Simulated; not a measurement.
Values are calculated unless marked as measured or tabulated.
V+, 22 electrons, occupied as [Ne] 3s2 3p5.75 3d4 4f0.25 (fractional occupations, a model configuration). Level of theory: scalar-relativistic Kohn-Sham, SCAN, spin-unpolarised, spherical densities, finite nucleus; meta-GGA in the generalised Kohn-Sham scheme; Fermi nuclear charge, rms radius 3.6002 fm (a radial shooting solver on a logarithmic mesh with Libxc functionals).

Local quantities along the radius. ELF = 1/(1 + alpha^2) is the electron localisation function; alpha = (tau - tau_W)/tau_unif compares the Pauli kinetic energy density with that of the uniform gas. tau is taken from the large components.

```
   r/bohr * ELF (the largest magnitude, 1, reaches the edge; | marks zero)
 0.004733 |                                                      *
 0.006466 |                                                      *
 0.008833 |                                                      *
  0.01207 |                                                      *
  0.01649 |                                                      *
  0.02234 |                                                      *
  0.03052 |                                                      *
   0.0417 |                                                     *
  0.05697 |                                               *
  0.07783 |                          *
   0.1063 |              *
   0.1453 |                        *
   0.1969 |                                         *
    0.269 |                                             *
   0.3674 |                            *
    0.502 |      *
   0.6858 |                            *
   0.9369 |                                           *
     1.28 |                                    *
    1.735 |                *
     2.37 |   *
    3.237 |*
    4.423 *
    6.042 *
    8.255 *
    11.28 *
    15.28 *
    20.88 *
```

On this mesh the ELF has minima near r = 0.11, 0.50 bohr, which separate the shells, and maxima near 0.27 (0.84), 0.94 (0.79).

Time and hardware: the calculation behind this took 0.1 s of wall time on one thread of Arm Neoverse V2. The host was shared with other jobs, which can slow a run.
